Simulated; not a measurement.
Consider the substitution at a C–N bond: `CNC=[Se]` + `[CH3][SbH][SH]` → `C[S][SbH][CH3]` + `NC=[Se]`.

Isolated molecules relaxed with PBE0-D4/def2-TZVP; ΔE leaves out vibrations. CCSD(T)/CBS is the MP2 limit (def2-TZVPP, def2-QZVPP) plus CCSD(T) − MP2 in def2-TZVPP, frozen cores. Functionals use def2-TZVPP. B3LYP here is the variant with VWN-RPA as its local correlation; programs differ in this. def2 core potentials past Kr. For Sb, Se outer-core shells are correlated without core-valence functions, which leaves a few kJ/mol of doubt a bond. Scalar relativity is left out up to krypton. Each species was taken in one conformer, which may not be the lowest.

```csv
level,ΔE (kJ/mol)
ωB97M-V,-0.2
B2PLYP,-0.9
B3LYP,-1.3
CCSD/def2-TZVPP,2.7
SCS-MP2/def2-QZVPP,-0.8
HF/CBS(def2),2.1
MP2/CBS(def2),-3.2
CCSD/CBS(def2),-0.4
```

Task: What does CCSD(T)/CBS give? (Estimate.)

Result: The calculation gave: -1.3 kJ/mol. The listed levels differ from it by 1.1, 0.4, 0.0, 4.0, 0.5, 3.4, -1.9, 0.9 kJ/mol.

Largest T1 diagnostic among the species: 0.017.

CCSD(T)/CBS has its own doubt, a few kJ/mol and more with outer-core shells, so smaller differences from it don't rank the levels.

Wall-clock times of runs on species here (6 to 11 atoms): PBE0-D4/def2-TZVPP single point (4 runs), 2.1 to 3.5 s each on 2 to 4 threads; PBE0-D4/def2-TZVP vibrational analysis (2 runs), 59 s to 2.2 min each on 2 threads. They ran on various AMD EPYC, Arm Neoverse and Intel Xeon processors. The hosts were shared, and the program was a development build.
